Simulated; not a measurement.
Reactions of C2H8BClSi, SMILES `BCC[SiH2]Cl`.

Program: an electronic-structure code. Geometries: PBE0-D4/def2-TZVP. ΔE: electronic, gas phase. CCSD(T)/CBS is the MP2 limit (def2-TZVPP, def2-QZVPP) plus CCSD(T) − MP2 in def2-TZVPP, frozen cores. This one scheme is used for every species. DFT in def2-TZVPP. Elements past krypton have def2 core potentials. For I outer-core shells are correlated without core-valence functions, which leaves a few kJ/mol of doubt a bond. One conformer a species, not always the lowest.

```
                                                         reaction  CCSD(T)/CBS(def2) (kJ/mol)
              `BCC[SiH2]Cl` + silanol → `BCO[SiH3]` + `C[SiH2]Cl`                          44
                         `BCC[SiH2]Cl` + HI → `BCCI` + `[SiH3]Cl`                           ?
                          `BCC[SiH2]Cl` + H₂ → `C[SiH2]Cl` + `BC`                           ?
                        `BCC[SiH2]Cl` + BH₃ → `BC[SiH2]Cl` + `BC`                         -79
                       `BCC[SiH2]Cl` + HCl → `BCCCl` + `[SiH3]Cl`                          56
`BCC[SiH2]Cl` + `O[SiH2][AlH2]` → `BCO[SiH2][AlH2]` + `C[SiH2]Cl`                          48
```

Task: Fill in the missing values. (Best estimate.)

Result: the program gave: `BCC[SiH2]Cl` + HI → `BCCI` + `[SiH3]Cl`: +34.4 kJ/mol; `BCC[SiH2]Cl` + H₂ → `C[SiH2]Cl` + `BC`: -76.7 kJ/mol.

Largest T1 diagnostic: 0.012, for `BCO[SiH2][AlH2]`.

Wall times of runs on species here (2 to 13 atoms): PBE0-D4/def2-TZVPP single point (15 runs), 0.05 to 4.5 s each; PBE0-D4/def2-TZVP vibrational analysis (13 runs), 0.15 s to 8.7 min each. They ran on 2 to 4 threads of various AMD EPYC, Arm Neoverse and Intel Xeon processors (where recorded). Some hosts were shared, and the program was a development build.
